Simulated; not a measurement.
The numbers below are computed, except where a source is named.
Rn2+, 84 electrons, occupied as [Hg] 6p4. Code: a radial shooting solver on a logarithmic mesh with Libxc functionals. Model: scalar-relativistic Kohn-Sham, exchange-only LDA, spin-unpolarised, spherical densities, point nucleus.

Normalised radial functions P(r) = r R(r), r in bohr:

```
   r/bohr * 4d (the largest magnitude, 1.78, reaches the edge; | marks zero)
 0.002616                             *
 0.003046                             *
 0.003517                             *
 0.004095                             *
 0.004767                             *
 0.005505                             *
 0.006409                             *
 0.007461                             *
 0.008686                             *
  0.01003                             *
  0.01168                             *
  0.01359                             |*
   0.0157                             |*
  0.01828                             |*
  0.02128                             | *
  0.02457                             | *
  0.02861                             |  *
   0.0333                             |   *
  0.03877                             |     *
  0.04478                             |       *
  0.05213                             |         *
  0.06068                             |           *
  0.07008                             |             *
  0.08159                             |              *
  0.09498                             |               *
   0.1097                             |              *
   0.1277                             |            *
   0.1487                             |       *
   0.1731                             | *
   0.1999                       *     |
   0.2327               *             |
   0.2709        *                    |
   0.3128    *                        |
   0.3642  *                          |
    0.424    *                        |
   0.4896        *                    |
     0.57             *               |
   0.6636                  *          |
   0.7725                       *     |
   0.8922                          *  |
    1.039                            *|
    1.209                            *|
    1.396                             *
    1.626                             *
    1.893                             *
    2.186                             *
    2.544                             *
    2.962                             *
    3.448                             *
    3.983                             *
    4.636                             *
    5.397                             *
    6.233                             *
    7.257                             *
```

4d: eigenvalue -537.16 eV, 1 radial node at r = 0.179 bohr, <r> = 0.399 bohr, 90 % of the charge inside 0.592 bohr.

The calculation behind this took 0.24 s of wall time on one thread (processor not recorded).
